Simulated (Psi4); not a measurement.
Al2Cl4F2, singlet, geometry from GFN2-xTB (such geometries of metal compounds can be far from the true shape). Base run: Psi4 with HF/STO-3G.

Here is a job for Psi4.
```
memory 2 GB

molecule mol {
0 1
Al    1.464193   -0.010430    0.005977
Al   -1.464193    0.010430   -0.005977
F     0.008244    1.158361    0.001778
Cl    2.174126   -0.018372    1.888560
Cl    2.189512   -0.012710   -1.870747
F    -0.008244   -1.158361   -0.001778
Cl   -2.189512    0.012710    1.870747
Cl   -2.174126    0.018372   -1.888560
}

set {
  basis sto-3g
  reference rhf
  stability_analysis check
  scf_type pk
}

energy('scf')
print_variables()
```

The bond that is stretched is that between atoms 4 and 1. A test that says stable can miss a lower solution.

Each row names what was changed in the base input (with any setting that the change needs).

```
change                                                     ΔE vs base (mEh)  <S^2>        outcome
---------------------------------------------------------  ----------------  -----  -------------
base                                                                  0.000  0.000      converged
stability_analysis = follow; reference = uhf                          0.000  0.000      converged
bond × 1.25                                                          58.958  0.000      converged
stability_analysis = follow; reference = uhf; bond × 1.25            58.958  0.000      converged
bond × 1.5                                                            157.8  0.000      converged
stability_analysis = follow; reference = uhf; bond × 1.5              149.5  0.480      converged
bond × 1.8                                                            244.3  0.000      converged
stability_analysis = follow; reference = uhf; bond × 1.8              180.4  0.953      converged
bond × 2.2                                                            313.0  0.000      converged
stability_analysis = follow; reference = uhf; bond × 2.2                  -      -  not converged
bond × 3.0                                                            335.3  0.000      converged
stability_analysis = follow; reference = uhf; bond × 3.0              182.3  1.001      converged
```

Psi4 reported an instability in these rows: stability_analysis = follow; reference = uhf; bond × 1.5; stability_analysis = follow; reference = uhf; bond × 1.8; stability_analysis = follow; reference = uhf; bond × 2.2; stability_analysis = follow; reference = uhf; bond × 3.0 (restricted rows aren't judged here).

Where a bond breaks into two radicals, a solution with restricted orbitals usually stops being the lowest and lies too high; an unrestricted one lies lower at the price of spin contamination, which <S^2> shows.
